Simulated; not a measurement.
Reactions of CH3NOS, SMILES `NC(=O)S`.

Gas-phase electronic energies from the program, PBE0-D4/def2-TZVP geometries. CCSD(T)/CBS is the MP2 limit (def2-TZVPP, def2-QZVPP) plus CCSD(T) − MP2 in def2-TZVPP, frozen cores. This one scheme is used for every species, atoms too. Functionals use def2-TZVPP. Open shells (•) are unrestricted, without spin–orbit coupling. Spin–orbit coupling would lower the free atoms: a little for C, O, S. Bonds to Se are less sure, by a few kJ/mol each and by 10 to 20 or more in all where they break to atoms, as the def2 sets lack core-valence functions. Scalar relativity is left out up to krypton. Each species was taken in one conformer, which may not be the lowest.

| reaction | CCSD(T)/CBS(def2) (kJ/mol) |
| --- | --- |
| `NC(=O)S` → C• + 3 H• + N• + O• + S• | 2635 |
| `NC(=O)S` + H₂Se → `O=C(S)[SeH]` + NH₃ | 29 |
| `NC(=O)S` + H₂ → `NC=O` + H₂S | ? |
| `NC(=O)S` + `O=C[SeH]` → `O=C[Se]C(=O)S` + NH₃ | 35 |
| `NC(=O)S` + NH₃ → `NC(N)=O` + H₂S | -30 |

(1) Fill in the missing values. (An estimate is asked.)

Largest T1 diagnostic: 0.017, for `O=C[Se]C(=O)S`.

## Answers

(1) The calculation gave: `NC(=O)S` + H₂ → `NC=O` + H₂S: -46.5 kJ/mol.

Wall times of runs on species here (2 to 8 atoms): PBE0-D4/def2-TZVPP single point (10 runs), 0.05 to 6 s each; PBE0-D4/def2-TZVP vibrational analysis (10 runs), 0.15 s to 3.6 min each. They ran on 2 to 4 threads of various AMD EPYC, Arm Neoverse and Intel Xeon processors (where recorded). Some hosts were shared, so the times are rough. The program was a development build.
